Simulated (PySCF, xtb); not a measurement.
C2H5FO2Si, SMILES FC1([SiH3])OCO1.

GFN2-xTB run with xtb at its own geometry gives an orbital gap of 5.18 eV and a dipole moment of 2.47 D.

The structure is a stationary point at B3LYP-D3(BJ)/def2-SVP. This is a generated structure with no PubChem entry under its InChIKey; it may be hypothetical.

**Question.** What does PBE/def2-TZVP in PySCF give? (The exact figures need the calculation; the answer reports its results.)

**Answer.** gap 5.91 eV (levels -6.57 and -0.66 eV), dipole 1.71 D.
